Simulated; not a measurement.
C11H10O3S, SMILES C=Cc1cc(S(C)(=O)=O)c2ccoc2c1.

Geometry optimised at PBE0-D3(BJ)/def2-SVP. The structure was generated by enumeration, and PubChem lists no compound with its InChIKey, so it may never have been made. The values are those of a single conformer.

Two levels are set side by side: PBE-D3(BJ)/def2-SVP and PBE0-D3(BJ)/def2-SVP. Each state was relaxed at each level; gas phase, no zero-point terms. Differences are taken from unrounded values.

```tsv
quantity	PBE0-D3(BJ)
ionisation energy, vertical (eV)	8.16
ionisation energy, adiabatic (eV)	7.96
ionisation energy, four-point λ (meV)	398
electron affinity, vertical (eV)	0.36
electron affinity, adiabatic (eV)	0.56
electron affinity, four-point λ (meV)	399
T1 energy, vertical (eV)	2.89
T1 energy, adiabatic (eV)	2.44
T1 energy, four-point λ (meV)	955
```

Task: What does PBE-D3(BJ) give, and how far is it from PBE0-D3(BJ)? (The exact figures need the calculation; the answer reports its results.)

Result: 
```csv
quantity,PBE-D3(BJ),PBE-D3(BJ) minus PBE0-D3(BJ)
"ionisation energy, vertical (eV)",7.90,-0.26
"ionisation energy, adiabatic (eV)",7.76,-0.20
"ionisation energy, four-point λ (meV)",295,-103
"electron affinity, vertical (eV)",0.43,0.07
"electron affinity, adiabatic (eV)",0.59,0.03
"electron affinity, four-point λ (meV)",334,-65
"T1 energy, vertical (eV)",2.68,-0.21
"T1 energy, adiabatic (eV)",2.36,-0.08
"T1 energy, four-point λ (meV)",646,-309
```

PBE spreads the added charge or spin over more of the molecule, so the geometry relaxes less. Differences between two approximate levels are no errors against the true value.
